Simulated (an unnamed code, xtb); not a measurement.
**Relative energy of two structures of CH3Al2FGe**

Structure a is a singlet given by its coordinates and structure b is a singlet given by its coordinates. Both are isolated molecules in the gas phase, relaxed with B3LYP-D3(BJ)/def2-SVP.

a (Å):

```csv
atom,x (Å),y (Å),z (Å)
C,0.3192,-2.4839,0.7034
Al,-0.3461,-0.3671,-1.8418
Al,-1.2346,-2.4745,-0.5344
F,-0.4892,0.4115,-3.3137
Ge,1.3687,-0.9820,-0.1723
H,0.1282,-2.1986,1.7509
H,0.8756,-3.4339,0.6790
H,1.1397,-1.6669,-1.7587
```

Close contacts (Å): C1–Al3 1.99, C1–Ge5 2.03, Al2–Al3 2.63, Al2–F4 1.67, Al2–Ge5 2.47, C1–H6 1.10, C1–H7 1.10, Al2–H8 1.98, Ge5–H8 1.74.

b (Å):

```xyz
8

C    -0.0797   -2.2565   -0.4877
Al   -0.6823   -0.7237    0.4725
Al    1.3655   -2.0859   -1.7463
F    -1.9428   -0.9263    1.5591
Ge   -0.8416   -3.8547   -0.2342
H    -0.1099    0.7367    0.3485
H     2.0538   -0.6772   -1.9814
H     1.8690   -3.3601   -2.5503
```

Close contacts (Å): C1–Al2 1.91, C1–Al3 1.92, C1–Ge5 1.79, Al2–F4 1.68, Al2–H6 1.57, Al3–H7 1.59, Al3–H8 1.59.

**Question.** Which of the two would you expect CCSD(T)/def2-SVP + ΔMP2/def2-TZVPP electronic energies to favour?

**Answer.** Not settled: CCSD(T)/def2-SVP + ΔMP2/def2-TZVPP gives E(b) − E(a) = +2.8 kcal/mol, but this leans on the basis-set step: CCSD(T) alone gives −2.4 kcal/mol.

Level by level:

```json
{"level": "B3LYP-D3(BJ)/def2-SVP", "geometry": "B3LYP-D3(BJ)/def2-SVP", "E(b) − E(a) (kcal/mol)": "+1.4", "departure from the last row (kcal/mol)": "−1.4", "job, with rough time for the two": "optimisation, 57 s"}
{"level": "HF/def2-SVP", "geometry": "B3LYP-D3(BJ)/def2-SVP", "E(b) − E(a) (kcal/mol)": "−22.9", "departure from the last row (kcal/mol)": "−25.7", "job, with rough time for the two": "part of the CCSD(T) run"}
{"level": "MP2/def2-SVP", "geometry": "B3LYP-D3(BJ)/def2-SVP", "E(b) − E(a) (kcal/mol)": "−4.4", "departure from the last row (kcal/mol)": "−7.1", "job, with rough time for the two": "part of the CCSD(T) run"}
{"level": "CCSD(T)/def2-SVP", "geometry": "B3LYP-D3(BJ)/def2-SVP", "E(b) − E(a) (kcal/mol)": "−2.4", "departure from the last row (kcal/mol)": "−5.2", "job, with rough time for the two": "single point"}
{"level": "CCSD(T)/def2-SVP + ΔMP2/def2-TZVPP", "geometry": "B3LYP-D3(BJ)/def2-SVP", "E(b) − E(a) (kcal/mol)": "+2.8", "departure from the last row (kcal/mol)": "", "job, with rough time for the two": "single point, 38 s"}
```

HF/def2-SVP, MP2/def2-SVP, CCSD(T)/def2-SVP put the two in the other order. The largest departure from CCSD(T)/def2-SVP + ΔMP2/def2-TZVPP is that of HF/def2-SVP, 25.7 kcal/mol. Levels run at GFN2-xTB geometries aren't shown. The last row adds to CCSD(T) the change of the MP2 difference between the two basis sets, here +5.2 kcal/mol, a large step that makes the value less sure.

With harmonic frequencies from B3LYP-D3(BJ)/def2-SVP (ideal gas, rigid rotor, one conformer each, 298.15 K, 1 atm): on the last row, ΔE + ΔZPE = −1.4 kcal/mol. A mode under 50 cm⁻¹ makes harmonic enthalpies and free energies unreliable, so none is given.

The correlated steps freeze 21 core orbitals; the filled d shell of Ge is correlated, in a basis made for valence electrons. Run with the unnamed code; the last row on 2 threads of Arm Neoverse V2 on a shared host.

Timing: 12 timed runs behind this (inputs of 8 atoms), on 2 threads of Arm Neoverse V2. The machines were shared, so the times are rough. The unnamed code was a development build.
